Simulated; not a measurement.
All-electron atom: U48+ in [Kr] 4d8.

Calculated with a radial shooting solver on a logarithmic mesh with Libxc functionals: non-relativistic Kohn-Sham, PBE, spin-polarised, spherical densities, point nucleus; open shells are filled with parallel spins first (spin-orbit coupling, left out, can overturn this in heavy ions); relativity is left out, which matters for an element this heavy.

Energy parts (eV):
part                       energy
total                  -655983.39
kinetic                 655912.31
electron-nucleus      -1446861.94
Hartree                 144220.06
exchange-correlation     -9253.83

Orbitals (lengths in bohr, moments of r in powers of bohr; <r^-3> diverges for s and p1/2; r(90%) holds 90 % of the orbital's charge):
orbital  occ.  eigenvalue (eV)  r(90%)      <r^2>  <r^-3>
1s up       1        -102736.6  0.0292  0.0003609       -
1s down     1        -102736.5  0.0292  0.0003609       -
2s up       1        -19705.89   0.105   0.005540       -
2s down     1        -19702.66   0.105   0.005540       -
2p up       3        -19138.80  0.0935   0.004068   28130
2p down     3        -19136.31  0.0935   0.004068   28140
3s up       1        -6610.107   0.246    0.03261       -
3s down     1        -6608.415   0.246    0.03259       -
3p up       3        -6341.424   0.238    0.02969    6531
3p down     3        -6339.784   0.238    0.02968    6533
3d up       5        -5845.011   0.213    0.02241    1183
3d down     5        -5842.631   0.213    0.02240    1182
4s up       1        -3048.057   0.472     0.1261       -
4s down     1        -3042.293   0.473     0.1262       -
4p up       3        -2924.322   0.471     0.1237    2093
4p down     3        -2918.461   0.471     0.1238    2088
4d up       5        -2701.704   0.462     0.1157   365.1
4d down     3        -2695.607   0.463     0.1159   364.7

The highest occupied level is 4d down at -2695.6 eV. Virial ratio -V/T = 2.00011. The spin density at the nucleus is -3.026 e/bohr^3 (1s -0.653, 2s -3.076, 3s -4.019, 4s 4.722). For comparison, the ionisation energy in NIST's Atomic Spectra Database is 2718 eV (theoretical). In exact Kohn-Sham theory the highest level is minus the ionisation energy; the functional's error, spin-orbit coupling or QED terms that a run lacks, the filling of open shells and the uncertainty of a tabulated value can all part the two.

The calculation behind this took 0.15 s of wall time on one thread (processor not recorded).
